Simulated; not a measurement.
`C#C[SiH](F)F` + NH₃ → `N[SiH](F)F` + acetylene at 298.15 K and 1 bar (ligand exchange at the Si–C bond).

Calculated with an electronic-structure code (gas phase, PBE0-D4/def2-TZVP geometries, no zero-point term in ΔE). CCSD(T)/CBS is the MP2 limit (def2-TZVPP, def2-QZVPP) plus CCSD(T) − MP2 in def2-TZVPP, frozen cores. This one scheme is used for every species. One conformer a species, not always the lowest.

| species | CCSD(T)/CBS energy (Eh) | H − E (kJ/mol) | S (J/(mol·K)) |
| --- | --- | --- | --- |
| `C#C[SiH](F)F` | -566.05448 | 107.5 | 318.5 |
| NH₃ | -56.50880 | 100.5 | 192.4 |
| `N[SiH](F)F` | -545.34917 | 123.9 | 306.8 |
| `C#C` | -77.22717 | 80.8 | 200.2 |

H − E and S are ideal-gas, rigid-rotor, harmonic terms from PBE0-D4/def2-TZVP, for one conformer and one mirror image of each species. 1 Eh = 2625.50 kJ/mol, R = 8.31446 J/(mol·K).

Question: By hand: ΔE, ΔH, ΔS and ΔG.

Answer: ΔE = (-545.34917) + (-77.22717) − (-566.05448) − (-56.50880) = -0.01306 Eh = -34.3 kJ/mol. Δ(H − E) = 123.9 + 80.8 − 107.5 − 100.5 = -3.3, so ΔH = -37.6 kJ/mol. ΔS = 306.8 + 200.2 − 318.5 − 192.4 = -3.9 J/(mol·K). ΔG = -37.6 − 298.15 × (-3.9)/1000 = -36.4 kJ/mol.

Question: By hand: the equilibrium constant, and the temperature at which ΔG would vanish if ΔH and ΔS stayed fixed.

Answer: log₁₀ K = −ΔG/(RT ln 10) = 6.4. ΔG = 0 at ΔH/ΔS = 9641 K, far beyond where these terms or the molecules hold.

The number of gas molecules stays the same, so ΔS is small and ΔH decides. A doubt of 5 kJ/mol in ΔE shifts log₁₀ K by 0.9 here. Other conformers and mirror images would add mixing entropy, several J/(mol·K) or more a flexible species. These are equilibria of isolated gas molecules and say nothing of rates. Largest T1 diagnostic: 0.013 (customary marks: 0.02 for closed shells, 0.045 for open ones).

Wall times of runs on species here (4 to 7 atoms): PBE0-D4/def2-TZVPP single point (4 runs), 0.4 to 2.7 s each on 2 threads; CCSD(T)/def2-QZVPP single point (3 runs), 6 to 10 s each on 2 threads, plus one NVIDIA H100 GPU for one of the runs; PBE0-D4/def2-TZVP relaxation (4 runs), 2.4 to 30 s each on 2 threads; PBE0-D4/def2-TZVP vibrational analysis (4 runs), 6 to 71 s each on 2 threads. The processor was AMD EPYC 7R13 (where recorded). Some hosts and some GPUs were shared, so the times are rough. The program was a development build.
